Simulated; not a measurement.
All-electron atom: Bk+ in [Rn] 5f9.5 7s0.5 (fractional occupations, a model configuration). All-electron calculation, Dirac Kohn-Sham, PBEsol, spin-unpolarised, spherical densities, finite nucleus; open shells are shared between the two j in proportion to 2j + 1; Fermi nuclear charge, rms radius 5.82 fm (estimated from 0.836 A^(1/3) + 0.57 fm). Program: a radial shooting solver on a logarithmic mesh with Libxc functionals.

Spin-orbit splittings of the eigenvalues, e(l+1/2) - e(l-1/2), with zeta = 2 splitting/(2l+1) and mean radii in bohr:

shell  occ.  splitting (eV)  zeta (eV)  <r> j=l-1/2  <r> j=l+1/2
2p        6            4994       3329      0.04177      0.05271
3p        6            1166      777.6       0.1271       0.1467
3d       10           229.3      91.72       0.1261       0.1317
4p        6           312.3      208.2       0.2910       0.3289
4d       10           56.34      22.53       0.3234       0.3345
4f       14           15.33      4.380       0.3190       0.3243
5p        6           78.68      52.45       0.6219       0.7024
5d       10           11.69      4.677       0.7748       0.8029
5f      9.5           1.410     0.4030        1.251        1.312
6p        6           11.85      7.900        1.502        1.782
6d        0          0.5103     0.2041        3.087        3.309
7p        0          0.9135     0.6090        4.702        5.455

Cost: the run behind this took 0.3 s of wall time on one thread (processor not recorded).
